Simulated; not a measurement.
Computed with B3LYP-D3(BJ)/def2-SVP. No frequencies were computed at this level.

Input:
```yaml
crystal:
  periodic: [false, false, false]
  atoms:
    - { symbol: B, position_ang: [-0.001837, 0.838358, 1.489896] }
    - { symbol: B, position_ang: [0.839777, 1.489072, 0.002998] }
    - { symbol: B, position_ang: [1.487676, -0.000286, 0.842135] }
    - { symbol: B, position_ang: [0.001722, 0.842207, -1.48765] }
    - { symbol: B, position_ang: [0.840939, -1.488352, -0.000982] }
    - { symbol: B, position_ang: [-1.4899, -0.001467, 0.838417] }
    - { symbol: B, position_ang: [-0.001653, -0.842174, 1.487699] }
    - { symbol: B, position_ang: [-0.840797, 1.488485, 0.000974] }
    - { symbol: B, position_ang: [1.489735, 0.001569, -0.83852] }
    - { symbol: B, position_ang: [0.001943, -0.838465, -1.489856] }
    - { symbol: B, position_ang: [-0.839675, -1.489232, -0.002913] }
    - { symbol: B, position_ang: [-1.487779, 0.000249, -0.842124] }
    - { symbol: H, position_ang: [-0.003493, 1.474673, 2.481707] }
    - { symbol: H, position_ang: [1.476973, 2.480321, 0.005032] }
    - { symbol: H, position_ang: [2.477959, -0.000858, 1.480837] }
    - { symbol: H, position_ang: [0.002513, 1.481129, -2.477765] }
    - { symbol: H, position_ang: [1.478962, -2.479062, -0.001333] }
    - { symbol: H, position_ang: [-2.481678, -0.002602, 1.474748] }
    - { symbol: H, position_ang: [-0.002788, -1.481041, 2.477844] }
    - { symbol: H, position_ang: [-1.478843, 2.479155, 0.001447] }
    - { symbol: H, position_ang: [2.481523, 0.002794, -1.474837] }
    - { symbol: H, position_ang: [0.003309, -1.474708, -2.481701] }
    - { symbol: H, position_ang: [-1.47678, -2.480499, -0.004877] }
    - { symbol: H, position_ang: [-2.477807, 0.000734, -1.481176] }
basis:
  gaussian: { orbitals: def2-svp }
hamiltonian:
  xc: b3lyp
  dispersion: d3bj
relax:
  max_steps: 150
```

Output:

```
[...]
these checks for a lower state are left out or cut short: starts, cluster_reference, orbital_swaps, neighbouring_geometries, increment
2592 factors; integrals over basis functions are off by at most 3.9e-4 eV
mean field -8306.40932267 eV, -305.2549123217 hartree, gradient 2.7e-5 eV, S^2 0.000000; 0 other end points of the search recorded, 0 dependent functions left out
reference -8306.40968545 eV, -305.2549256534 hartree; 36, 36 occupied and 192, 192 virtual orbitals, 2592 factors
relax step  25: F+E_penalty+E_count = -8308.20003025 eV  Δ(F+E_penalty+E_count) = -1.508e-3 eV  max|allowed force component| = 4.661e-2 eV/Å  Δτ_max = 0.0256 Å  (39 SCF iters, accepted)
these checks for a lower state are left out or cut short: starts, cluster_reference, orbital_swaps, neighbouring_geometries, increment
2592 factors; integrals over basis functions are off by at most 3.9e-4 eV
mean field -8306.41554932 eV, -305.2551411467 hartree, gradient 2.0e-5 eV, S^2 0.000000; 0 other end points of the search recorded, 0 dependent functions left out
reference -8306.41591212 eV, -305.2551544794 hartree; 36, 36 occupied and 192, 192 virtual orbitals, 2592 factors
relax step  26: F+E_penalty+E_count = -8308.20701893 eV  Δ(F+E_penalty+E_count) = -6.989e-3 eV  max|allowed force component| = 4.365e-1 eV/Å  Δτ_max = 0.1976 Å  (43 SCF iters, accepted)
these checks for a lower state are left out or cut short: starts, cluster_reference, orbital_swaps, neighbouring_geometries, increment
2592 factors; integrals over basis functions are off by at most 3.9e-4 eV
mean field -8306.44756324 eV, -305.2563176369 hartree, gradient 1.3e-5 eV, S^2 0.000000; 0 other end points of the search recorded, 0 dependent functions left out
reference -8306.44792683 eV, -305.2563309985 hartree; 36, 36 occupied and 192, 192 virtual orbitals, 2592 factors
relax step  27: F+E_penalty+E_count = -8308.23854452 eV  Δ(F+E_penalty+E_count) = -3.153e-2 eV  max|allowed force component| = 4.165e-1 eV/Å  Δτ_max = 0.0394 Å  (40 SCF iters, accepted)
these checks for a lower state are left out or cut short: starts, cluster_reference, orbital_swaps, neighbouring_geometries, increment
2592 factors; integrals over basis functions are off by at most 3.7e-4 eV
mean field evaluation 192: about -8306.6341 eV, gradient 2.8e-4 eV
mean field -8306.63409318 eV, -305.2631724857 hartree, gradient 2.6e-5 eV, S^2 0.000000; 0 other end points of the search recorded, 0 dependent functions left out
reference -8306.63445921 eV, -305.2631859370 hartree; 36, 36 occupied and 192, 192 virtual orbitals, 2592 factors
relax step  28: F+E_penalty+E_count = -8308.42500347 eV  Δ(F+E_penalty+E_count) = -1.865e-1 eV  max|allowed force component| = 7.165e-1 eV/Å  Δτ_max = 0.1956 Å  (41 SCF iters, accepted)
these checks for a lower state are left out or cut short: starts, cluster_reference, orbital_swaps, neighbouring_geometries, increment
2592 factors; integrals over basis functions are off by at most 4.0e-4 eV
mean field -8306.80673978 eV, -305.2695171311 hartree, gradient 5.3e-5 eV, S^2 0.000000; 0 other end points of the search recorded, 0 dependent functions left out
reference -8306.80710704 eV, -305.2695306277 hartree; 36, 36 occupied and 192, 192 virtual orbitals, 2592 factors
relax step  29: F+E_penalty+E_count = -8308.59948230 eV  Δ(F+E_penalty+E_count) = -1.745e-1 eV  max|allowed force component| = 7.354e-1 eV/Å  Δτ_max = 0.1917 Å  (37 SCF iters, accepted)
these checks for a lower state are left out or cut short: starts, cluster_reference, orbital_swaps, neighbouring_geometries, increment
2592 factors; integrals over basis functions are off by at most 6.0e-4 eV
mean field -8306.96276880 eV, -305.2752510917 hartree, gradient 2.1e-5 eV, S^2 0.000000; 0 other end points of the search recorded, 0 dependent functions left out
reference -8306.96313597 eV, -305.2752645850 hartree; 36, 36 occupied and 192, 192 virtual orbitals, 2592 factors
relax step  30: F+E_penalty+E_count = -8308.76127685 eV  Δ(F+E_penalty+E_count) = -1.618e-1 eV  max|allowed force component| = 6.010e-1 eV/Å  Δτ_max = 0.1948 Å  (36 SCF iters, accepted)
these checks for a lower state are left out or cut short: starts, cluster_reference, orbital_swaps, neighbouring_geometries, increment
2592 factors; integrals over basis functions are off by at most 6.8e-4 eV
mean field -8307.09401521 eV, -305.2800743084 hartree, gradient 1.8e-5 eV, S^2 0.000000; 0 other end points of the search recorded, 0 dependent functions left out
reference -8307.09437959 eV, -305.2800876990 hartree; 36, 36 occupied and 192, 192 virtual orbitals, 2592 factors
relax step  31: F+E_penalty+E_count = -8308.89398900 eV  Δ(F+E_penalty+E_count) = -1.327e-1 eV  max|allowed force component| = 3.749e-1 eV/Å  Δτ_max = 0.1929 Å  (35 SCF iters, accepted)
these checks for a lower state are left out or cut short: starts, cluster_reference, orbital_swaps, neighbouring_geometries, increment
2592 factors; integrals over basis functions are off by at most 6.3e-4 eV
mean field -8307.15753756 eV, -305.2824087118 hartree, gradient 2.7e-5 eV, S^2 0.000000; 0 other end points of the search recorded, 0 dependent functions left out
reference -8307.15789834 eV, -305.2824219702 hartree; 36, 36 occupied and 192, 192 virtual orbitals, 2592 factors
relax step  32: F+E_penalty+E_count = -8308.97160943 eV  Δ(F+E_penalty+E_count) = -7.762e-2 eV  max|allowed force component| = 4.112e-1 eV/Å  Δτ_max = 0.1951 Å  (34 SCF iters, accepted)
these checks for a lower state are left out or cut short: starts, cluster_reference, orbital_swaps, neighbouring_geometries, increment
2592 factors; integrals over basis functions are off by at most 5.9e-4 eV
mean field evaluation 224: about -8306.9949 eV, gradient 1.3e-1 eV
mean field -8307.20018056 eV, -305.2839758130 hartree, gradient 2.1e-5 eV, S^2 0.000000; 0 other end points of the search recorded, 0 dependent functions left out
reference -8307.20054224 eV, -305.2839891045 hartree; 36, 36 occupied and 192, 192 virtual orbitals, 2592 factors
relax step  33: F+E_penalty+E_count = -8309.00321713 eV  Δ(F+E_penalty+E_count) = -3.161e-2 eV  max|allowed force component| = 6.027e-1 eV/Å  Δτ_max = 0.0754 Å  (34 SCF iters, accepted)
these checks for a lower state are left out or cut short: starts, cluster_reference, orbital_swaps, neighbouring_geometries, increment
2592 factors; integrals over basis functions are off by at most 6.0e-4 eV
mean field -8307.05213897 eV, -305.2785353849 hartree, gradient 3.0e-5 eV, S^2 0.000000; 0 other end points of the search recorded, 0 dependent functions left out
reference -8307.05250151 eV, -305.2785487082 hartree; 36, 36 occupied and 192, 192 virtual orbitals, 2592 factors
relax step  34: F+E_penalty+E_count = -8308.86626535 eV  Δ(F+E_penalty+E_count) = +1.370e-1 eV  max|allowed force component| = 9.872e-1 eV/Å  Δτ_max = 0.1250 Å  (33 SCF iters, rejected (line search))
these checks for a lower state are left out or cut short: starts, cluster_reference, orbital_swaps, neighbouring_geometries, increment
2592 factors; integrals over basis functions are off by at most 5.8e-4 eV
mean field -8307.22173563 eV, -305.2847679472 hartree, gradient 1.3e-5 eV, S^2 0.000000; 0 other end points of the search recorded, 0 dependent functions left out
reference -8307.22209935 eV, -305.2847813138 hartree; 36, 36 occupied and 192, 192 virtual orbitals, 2592 factors
relax step  35: F+E_penalty+E_count = -8309.03114802 eV  Δ(F+E_penalty+E_count) = -2.793e-2 eV  max|allowed force component| = 3.647e-1 eV/Å  Δτ_max = 0.0554 Å  (34 SCF iters, accepted)
these checks for a lower state are left out or cut short: starts, cluster_reference, orbital_swaps, neighbouring_geometries, increment
2592 factors; integrals over basis functions are off by at most 5.7e-4 eV
mean field -8307.22293983 eV, -305.2848122008 hartree, gradient 1.5e-5 eV, S^2 0.000000; 0 other end points of the search recorded, 0 dependent functions left out
reference -8307.22330194 eV, -305.2848255082 hartree; 36, 36 occupied and 192, 192 virtual orbitals, 2592 factors
relax step  36: F+E_penalty+E_count = -8309.03287812 eV  Δ(F+E_penalty+E_count) = -1.730e-3 eV  max|allowed force component| = 1.636e-1 eV/Å  Δτ_max = 0.0477 Å  (34 SCF iters, accepted)
these checks for a lower state are left out or cut short: starts, cluster_reference, orbital_swaps, neighbouring_geometries, increment
2592 factors; integrals over basis functions are off by at most 5.9e-4 eV
mean field evaluation 256: about -8307.2304 eV, gradient 1.2e-5 eV
mean field -8307.23038842 eV, -305.2850859313 hartree, gradient 1.2e-5 eV, S^2 0.000000; 0 other end points of the search recorded, 0 dependent functions left out
reference -8307.23075031 eV, -305.2850992305 hartree; 36, 36 occupied and 192, 192 virtual orbitals, 2592 factors
relax step  37: F+E_penalty+E_count = -8309.04050107 eV  Δ(F+E_penalty+E_count) = -7.623e-3 eV  max|allowed force component| = 1.221e-1 eV/Å  Δτ_max = 0.0287 Å  (33 SCF iters, accepted)
these checks for a lower state are left out or cut short: starts, cluster_reference, orbital_swaps, neighbouring_geometries, increment
2592 factors; integrals over basis functions are off by at most 5.6e-4 eV
mean field -8307.23229567 eV, -305.2851560217 hartree, gradient 1.0e-5 eV, S^2 0.000000; 0 other end points of the search recorded, 0 dependent functions left out
reference -8307.23265811 eV, -305.2851693408 hartree; 36, 36 occupied and 192, 192 virtual orbitals, 2592 factors
relax step  38: F+E_penalty+E_count = -8309.04191213 eV  Δ(F+E_penalty+E_count) = -1.411e-3 eV  max|allowed force component| = 2.908e-2 eV/Å  Δτ_max = 0.0122 Å  (34 SCF iters, accepted)
these checks for a lower state are left out or cut short: starts, cluster_reference, orbital_swaps, neighbouring_geometries, increment
2592 factors; integrals over basis functions are off by at most 5.7e-4 eV
mean field -8307.23269974 eV, -305.2851708708 hartree, gradient 2.2e-5 eV, S^2 0.000000; 0 other end points of the search recorded, 0 dependent functions left out
reference -8307.23306222 eV, -305.2851841918 hartree; 36, 36 occupied and 192, 192 virtual orbitals, 2592 factors
relax step  39: F+E_penalty+E_count = -8309.04189089 eV  Δ(F+E_penalty+E_count) = +2.124e-5 eV  max|allowed force component| = 2.792e-2 eV/Å  Δτ_max = 0.0091 Å  (28 SCF iters, rejected (line search))
these checks for a lower state are left out or cut short: starts, cluster_reference, orbital_swaps, neighbouring_geometries, increment
2592 factors; integrals over basis functions are off by at most 5.7e-4 eV
mean field -8307.23273691 eV, -305.2851722370 hartree, gradient 1.6e-5 eV, S^2 0.000000; 0 other end points of the search recorded, 0 dependent functions left out
reference -8307.23309936 eV, -305.2851855565 hartree; 36, 36 occupied and 192, 192 virtual orbitals, 2592 factors
relax step  40: F+E_penalty+E_count = -8309.04214924 eV  Δ(F+E_penalty+E_count) = -2.371e-4 eV  max|allowed force component| = 7.112e-3 eV/Å  Δτ_max = 0.0045 Å  (27 SCF iters, accepted)
2592 factors; integrals over basis functions are off by at most 5.7e-4 eV
mean field evaluation 288: about -8307.2327 eV, gradient 6.9e-2 eV
mean field -8307.23273691 eV, -305.2851722370 hartree, gradient 1.6e-5 eV, S^2 0.000000; 1 other end points of the search recorded, 0 dependent functions left out
reference -8307.23309936 eV, -305.2851855565 hartree; 36, 36 occupied and 192, 192 virtual orbitals, 2592 factors
Total energy: -8309.04251168 eV, -305.3516802331 hartree
Atom 0 at    -0.026837     0.839734     1.380516 Å, force     0.003521     0.001352    -0.001871 eV/Å
Atom 1 at     0.932393     1.472968     0.012615 Å, force     0.000595     0.000675     0.000212 eV/Å
Atom 2 at     1.486590     0.014539     0.910553 Å, force     0.002200     0.002298     0.001152 eV/Å
Atom 3 at     0.110902     0.947840    -1.496472 Å, force     0.005908     0.005908     0.003362 eV/Å
Atom 4 at     1.022258    -1.450621    -0.019835 Å, force     0.005463     0.003482     0.002261 eV/Å
Atom 5 at    -1.437985    -0.068402     0.777451 Å, force     0.001372     0.002175    -0.002175 eV/Å
Atom 6 at     0.049991    -0.910361     1.406744 Å, force     0.004610     0.004089     0.003606 eV/Å
Atom 7 at    -0.845673     1.446257    -0.044578 Å, force     0.001015     0.002187     0.001800 eV/Å
Atom 8 at     1.591846     0.073334    -0.863696 Å, force     0.001489     0.002191     0.002950 eV/Å
Atom 9 at     0.154117    -0.737443    -1.293111 Å, force    -0.006179    -0.006770    -0.004576 eV/Å
Atom 10 at    -0.823467    -1.566303    -0.008793 Å, force    -0.003211    -0.000250    -0.006735 eV/Å
Atom 11 at    -1.445917     0.071084    -1.017419 Å, force    -0.000918    -0.004687    -0.001240 eV/Å
Atom 12 at    -0.142994     1.434620     2.417387 Å, force    -0.002253    -0.000891     0.001360 eV/Å
Atom 13 at     1.524494     2.513557     0.033798 Å, force     0.000170    -0.000571    -0.000035 eV/Å
Atom 14 at     2.479221     0.001731     1.580196 Å, force    -0.000587    -0.000167    -0.000666 eV/Å
Atom 15 at     0.127794     1.527515    -2.543960 Å, force    -0.001655    -0.000983     0.001044 eV/Å
Atom 16 at     1.647042    -2.469995    -0.082742 Å, force    -0.001325    -0.000660    -0.000102 eV/Å
Atom 17 at    -2.493030    -0.120841     1.342048 Å, force    -0.001693    -0.001017     0.001448 eV/Å
Atom 18 at    -0.023080    -1.626266     2.364191 Å, force    -0.001256    -0.001590     0.000306 eV/Å
Atom 19 at    -1.557266     2.406758    -0.120223 Å, force    -0.000184     0.000352     0.000119 eV/Å
Atom 20 at     2.586803     0.041556    -1.529973 Å, force    -0.000456    -0.001379     0.000085 eV/Å
Atom 21 at    -1.107149    -1.286739    -1.407630 Å, force    -0.007112    -0.004179    -0.000678 eV/Å
Atom 22 at    -1.396872    -2.614004    -0.075885 Å, force     0.000773    -0.002149     0.000056 eV/Å
Atom 23 at    -2.413182     0.059480    -1.721183 Å, force    -0.000288     0.000583    -0.001683 eV/Å
Dipole moment:    -0.286449    -0.483944    -0.609909 e Å
```

Cost: around 27 core-minutes (rough).
